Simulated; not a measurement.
A set of 12 reactions (redistribution), with CCSD(T)/CBS values in kJ/mol:

```csv
reaction,ΔE
`C[CH2][Al]([OH])[OH]` + `C/C=[CH]/[AlH2]` → `[CH3][Al]([OH])[OH]` + `CC/C=[CH]/[AlH2]`,-17.9
`[F][In]([SH])[O][SiH3]` + `C[N](C)[GeH3]` → `C[N](C)[In]([F])[SH]` + `[SiH3][O][GeH3]`,-5.4
`[SiH3]BOCS` + `[CH3][AlH][S][SiH3]` → `[SiH3]BS[SiH3]` + `[CH3][AlH][O]CS`,14.2
`BB[SiH](O)C=N` + `O/C=C/[SiH3]` → `BB[SiH2]O` + `N=CC(O)=C[SiH3]`,-4.7
`BC[SiH2]CC` + `F[SiH2]C(F)S` → `BC(F)[SiH2]F` + `CC[SiH2]CS`,23.9
`N#[C][SnH]([F])[F]` + `C[SiH](F)F` → `[F][SnH]([F])[F]` + `C[SiH](F)C#N`,71.4
`OB(Cl)O[SiH3]` + `BCBr` → `OB(Br)O[SiH3]` + `BCCl`,35.2
`C[Si](C)([SiH3])Cl` + `[Cl][Ge]([Cl])([Cl])[Cl]` → `C[Si]([SiH3])(Cl)Cl` + `[CH3][Ge]([Cl])([Cl])[Cl]`,-50.4
`C[SiH](Cl)[SnH3]` + `N[CH2][GeH2][OH]` → `C[SiH](Cl)CN` + `[OH][GeH2][SnH3]`,-27.5
`NBO[SiH3]` + `[NH2][Al]([SH])[O][SiH3]` → `[SiH3]OBO[SiH3]` + `[NH2][Al]([NH2])[SH]`,55.3
`[CH3][Ga]([Cl])[I]` + `[NH2][Ga]([F])[O][SiH3]` → `[CH3][Ga]([F])[I]` + `[NH2][Ga]([Cl])[O][SiH3]`,-3.5
`F[SiH2]S[SiH2]Cl` + `BCSCF` → `FCS[SiH2]Cl` + `BCS[SiH2]F`,20.1
```

Program: an electronic-structure code. Geometries: PBE0-D4/def2-TZVP. ΔE: electronic, gas phase. CCSD(T)/CBS is the MP2 limit (def2-TZVPP, def2-QZVPP) plus CCSD(T) − MP2 in def2-TZVPP, frozen cores. Double bonds are as drawn, so ΔE can hold a change between cis and trans. Functionals use def2-TZVPP. def2 core potentials past Kr. For Br, Ga, Ge, I, In, Sn outer-core shells are correlated without core-valence functions, which leaves a few kJ/mol of doubt a bond. Scalar relativity is left out up to krypton. Each species was taken in one conformer, which may not be the lowest. Close contacts that the SMILES don't draw, and that count in the energies: S···Al 2.56 Å in `[CH3][AlH][O]CS`; H···B 1.34 Å in `BB[SiH2]O`; Br···B 2.32 Å in `BCBr`.

Give the mean, mean absolute and largest difference (level minus CCSD(T)/CBS, kJ/mol) for: PBE-D4, r2SCAN-D4, ωB97X-V, ωB97M-V, PBE, PBE0, HF/def2-TZVPP, MP2/def2-TZVPP, SCS-MP2/def2-TZVPP, CCSD/def2-TZVPP, HF/def2-QZVPP, SCS-MP2/def2-QZVPP, HF/CBS(def2), MP2/CBS(def2). (Estimate.)

The program gave:
```tsv
level	mean	mean absolute	largest
PBE-D4	-2.5	5.2	-15.8
r2SCAN-D4	-1.7	3.9	-10.1
ωB97X-V	0.7	3.6	16.6
ωB97M-V	0.1	2.0	-7.0
PBE	-1.9	4.9	-13.8
PBE0	-0.4	2.6	-5.4
HF/def2-TZVPP	8.1	12.7	85.6
MP2/def2-TZVPP	0.0	3.4	-13.8
SCS-MP2/def2-TZVPP	1.6	2.0	6.2
CCSD/def2-TZVPP	2.8	3.5	18.2
HF/def2-QZVPP	7.8	12.5	84.4
SCS-MP2/def2-QZVPP	0.7	1.3	4.7
HF/CBS(def2)	7.7	12.4	84.2
MP2/CBS(def2)	-1.5	2.9	-17.0
```

The largest T1 diagnostic in the set is 0.015, for `[F][In]([SH])[O][SiH3]` (customary mark 0.02).

CCSD(T)/CBS is a level of theory with its own doubt, and the functionals carry their triple-zeta basis error, so these figures describe this set and don't rank the functionals.

Wall-clock times of runs on species here (5 to 16 atoms): PBE-D4/def2-TZVPP single point (48 runs), 0.95 to 6 s each on 2 to 4 threads, plus one NVIDIA H100 GPU for 3 of the runs; wB97X-V/def2-TZVPP single point (48 runs), 2.7 to 22 s each on 2 to 4 threads, plus one NVIDIA H100 GPU for 3 of the runs; MP2/def2-QZVPP single point (48 runs), 3.7 to 49 s each on 2 to 4 threads, plus one NVIDIA H100 GPU for 8 of the runs; PBE0-D4/def2-TZVP vibrational analysis (35 runs), 34 s to 4.4 min each on 2 to 4 threads, plus one NVIDIA H100 GPU for 2 of the runs. They ran on various AMD EPYC, Arm Neoverse and Intel Xeon processors (where recorded). Some hosts and some GPUs were shared with other jobs. The program was a development build.
